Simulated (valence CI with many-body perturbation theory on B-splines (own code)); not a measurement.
The numbers below are computed, except where a source is named.
# Sensitivity of CI+MBPT for Ds37+

Method: valence CI with perturbative core correlation (CI+MBPT): five valence electrons over a frozen Dirac-Fock core [Xe] 4f14, a basis of 6 s, 6 p, 5 d, 5 f, 1 g functions for each j, with the one-electron correlation potential Σ1 (screened to all orders), the two-electron term Σ2, the three-electron term Σ3, Breit, model QED; selected single and double excitations, second order for the rest, scaled by the run's own slope (own B-spline code, finite nucleus).

The last digits are not significant, and no measured levels were compared; by estimate large intervals hold to a few tenths of a per cent, small ones and those within an open d or f shell to about a per cent. Only levels of the ground parity were solved; by the run's estimate the other parity begins above the list, which can be wrong where configurations are misplaced.

The reference run has the lowest level (5d3/2^4 5d5/2) J=5/2 and an ionisation energy of 1291.54 eV. Its largest variational space holds 9997 state functions.

Levels are named by their leading jj configuration (3d3/2^4 stands for four electrons in 3d with j = 3/2), which in mixed levels can hold well under half, so a name can repeat and another be missing. Letters in brackets count levels of one name in rising energy.

Changed runs:
A. correlating orbitals by l 3 3 3 3 1 → 5 4 1 2 0
B. scale of Σ1 1 → 0; scale of Σ2 1 → 0; three-electron term on → off
C. correlating orbitals by l 3 3 3 3 1 → 3 2 1 0 2
D. start configuration 5d5 → 5s5 (bad on purpose)

Excitation energies of the reference run in cm⁻¹, and shifts in cm⁻¹:

```
                      Level  Reference      A      B       C
(5d3/2^3 5d5/2^2) J=5/2 [a]     248452   -492  -4605     -72
(5d3/2^3 5d5/2^2) J=7/2 [a]     277522   +345  -2492    -110
(5d3/2^3 5d5/2^2) J=3/2 [a]     281536   +288  -3573     -30
   (5d3/2^3 5d5/2^2) J=11/2     285079   +293  -1219     -95
    (5d3/2^3 5d5/2^2) J=9/2     296192   +812  -1104    -118
(5d3/2^3 5d5/2^2) J=5/2 [b]     304895  +1229  -1826     -49
    (5d3/2^3 5d5/2^2) J=1/2     314977  +1435  -2096     +42
(5d3/2^3 5d5/2^2) J=7/2 [b]     315177  +1293   -534     -82
(5d3/2^3 5d5/2^2) J=3/2 [b]     360427  +1898  -2081    +106
(5d3/2^2 5d5/2^3) J=5/2 [a]     522910   -438  -8371     -81
(5d3/2^2 5d5/2^3) J=7/2 [a]     546207   +282  -6370    -169
   (5d3/2^2 5d5/2^3) J=11/2     551118   +231  -5098    -121
     Ionisation energy (eV)    1291.54  -0.16  -4.84  -0.014
```

Run D: It gave no result: a shell was given more electrons than it holds. The program said: "a valence shell holds more than 4l+2 electrons".

Timing: 4 of the runs behind this needed 58 s to 1.8 min of wall time each, on one thread of Intel Xeon Platinum 8375C (Ice Lake). The hosts were shared with other jobs.
